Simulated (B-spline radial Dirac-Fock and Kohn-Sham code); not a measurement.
# Magnetic form factor of the 5f shell of Cf

System: atomic californium, configuration 1s2 2s2 2p6 3s2 3p6 3d10 4s2 4p6 4d10 4f14 5s2 5p6 5d10 5f11 6s2 6p6 7s1 (an excited configuration).

The run's input, task.json:

```json
{"items": [{
  "Z": 98,
  "q": 0,
  "cfg": [[1, 0, 2], [2, 0, 2], [2, 1, 6], [3, 0, 2], [3, 1, 6], [3, 2, 10], [4, 0, 2], [4, 1, 6], [4, 2, 10], [4, 3, 14], [5, 0, 2], [5, 1, 6], [5, 2, 10], [5, 3, 11], [6, 0, 2], [6, 1, 6], [7, 0, 1]],
  "A": 251,
  "rrms": 5.8435,
  "do": ["scatter"],
  "s": [0.0, 0.09, 0.11, 0.13, 0.16, 0.19, 0.23, 0.28, 0.34, 0.41, 0.49, 0.6, 0.72, 0.88, 1.06, 1.29, 1.56, 1.89, 2.28, 2.77, 3.35, 4.06, 4.91],
  "pz": [0, 0.1, 0.15, 0.21, 0.31, 0.46, 0.67, 0.99, 1.4, 2.1, 3.1, 4.5, 6.7, 9.7, 14.0, 21.0, 31.0, 45.0, 66.0, 96.0, 140.0],
  "hv_scatter": [1000, 5000, 8047.8, 20000, 30000, 50000, 100000, 1000000]
}]}
```

Command: `python xray_run.py task.json out`

Model: configuration-average Dirac-Fock orbitals. Program: a radial finite-basis atomic code. ⟨j_K⟩ is the integral of the 5f radial density with the spherical Bessel function j_K(4πsr), s = sin θ/λ.

```
s (Å⁻¹)     ⟨j0⟩     ⟨j2⟩    ⟨j4⟩    ⟨j6⟩
      0   1.0000   0.0000  0.0000  0.0000
   0.09   0.8900   0.0421  0.0013  0.0001
   0.11   0.8429   0.0590  0.0027  0.0001
   0.13   0.7913   0.0767  0.0046  0.0003
   0.16   0.7090   0.1033  0.0086  0.0008
   0.19   0.6245   0.1282  0.0139  0.0017
   0.23   0.5143   0.1566  0.0227  0.0034
   0.28   0.3879   0.1826  0.0354  0.0066
   0.34   0.2599   0.1990  0.0516  0.0118
   0.41   0.1462   0.1999  0.0694  0.0192
   0.49   0.0595   0.1833  0.0855  0.0287
    0.6  -0.0016   0.1440  0.0980  0.0415
   0.72  -0.0202   0.0965  0.0989  0.0528
   0.88  -0.0106   0.0448  0.0851  0.0609
   1.06   0.0088   0.0108  0.0605  0.0602
   1.29   0.0220  -0.0035  0.0308  0.0493
   1.56   0.0208  -0.0006  0.0088  0.0315
```

Radial moments of the shell: ⟨r²⟩ = 2.044, ⟨r⁴⟩ = 13.02, ⟨r⁶⟩ = 256.1 in powers of bohr.

Values without a named source are computed, but for edge energies of neutral atoms, which are taken from tables.
